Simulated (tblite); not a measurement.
C₇H₆FNSi.
SMILES: `N#C/C=C1C=C/C(=C/F)[SiH2]/1`

Level: GFN2-xTB in tblite, geometry and Hessian alike; calculated harmonic values, unscaled, isolated species. This tight-binding method is rough: wavenumbers can miss measured ones by several per cent, in bad cases by 10 to 20. Modes of hydrogen on silicon can be 10 to 20 % off.

Harmonic wavenumbers (cm⁻¹): 48.2, 75.6, 111.3, 148.7, 208.5, 291.4, 298.7, 301.6, 340.6, 437.8, 506.7, 515.6, 527.5, 560.1, 571.7, 599.5, 629.2, 647.0, 723.7, 748.8, 766.0, 798.2, 840.6, 897.2, 1046.5, 1094.1, 1106.9, 1152.3, 1183.6, 1260.1, 1263.7, 1333.1, 1556.2, 1604.9, 1662.5, 2303.4, 2304.7, 2350.2, 3014.4, 3038.9, 3068.4, 3082.5.

A = 2576, B = 647.0, C = 520.3 MHz; mass 151.025 u (most abundant isotopes); point group Cs, symmetry number 1.

Problem. What is the zero-point energy?

Solution. Half the sum of the wavenumbers: 22510 cm⁻¹ = 64.36 kcal/mol.

Problem. What is S at 273.15 K and 1 bar for an ideal gas of classical rigid rotors and harmonic oscillators?

Solution. Translation 40.54, rotation 30.03, vibration 26.31: S = 96.9 cal/(mol K).

Problem. And Cp and H(273.15 K) − H(0)?

Solution. Cp = 37.81 cal/(mol K), of which vibrations give 29.86 (their classical limit is 42 R = 83.5); H(273.15 K) − H(0) = 6.12 kcal/mol without the zero-point energy, 3.95 from vibrations.

Problem. What must be added to the electronic energy to get the Gibbs energy at 273.15 K and 1 bar?

Solution. ZPE + [H(273.15 K) − H(0)] − T·S = 64.36 + 6.12 − 26.46 = 44.02 kcal/mol.

Problem. Blend soft modes into free rotors: weight 1/[1 + (100 cm⁻¹/ν̃)⁴] for the oscillator and the rest for a rotor with moment μB/(μ + B), μ = h/(8π²ν), B = 10⁻⁴⁴ kg m². What vibrational entropy results?

Solution. 24.40 cal/(mol K) in place of 26.31, which changes −T·S at 273.15 K by +0.52 kcal/mol.

Problem. How do the functions run with temperature in this model?

Solution. 
```json
{"T (K)": "150", "S (cal/(mol K))": "78.7", "Cp (cal/(mol K))": "23.8", "H − H(0) (kcal/mol)": "2.31", "G − H(0) (kcal/mol)": "-9.50", "ln q(vib)": "2.77"}
{"T (K)": "250", "S (cal/(mol K))": "93.6", "Cp (cal/(mol K))": "35.4", "H − H(0) (kcal/mol)": "5.27", "G − H(0) (kcal/mol)": "-18.14", "ln q(vib)": "5.35"}
{"T (K)": "298.15", "S (cal/(mol K))": "100.3", "Cp (cal/(mol K))": "40.3", "H − H(0) (kcal/mol)": "7.10", "G − H(0) (kcal/mol)": "-22.81", "ln q(vib)": "6.63"}
{"T (K)": "400", "S (cal/(mol K))": "113.4", "Cp (cal/(mol K))": "49.1", "H − H(0) (kcal/mol)": "11.67", "G − H(0) (kcal/mol)": "-33.70", "ln q(vib)": "9.36"}
{"T (K)": "600", "S (cal/(mol K))": "135.8", "Cp (cal/(mol K))": "61.2", "H − H(0) (kcal/mol)": "22.80", "G − H(0) (kcal/mol)": "-58.70", "ln q(vib)": "14.57"}
{"T (K)": "900", "S (cal/(mol K))": "162.9", "Cp (cal/(mol K))": "71.8", "H − H(0) (kcal/mol)": "42.90", "G − H(0) (kcal/mol)": "-103.67", "ln q(vib)": "21.68"}
```

q(vib) and H(0) count from the zero-point level.

Hindered rotation and anharmonicity are outside this model.

On one thread, Arm Neoverse N1 (aarch64) (shared host), this took 1.2 s. The figure is for the frequency step alone.
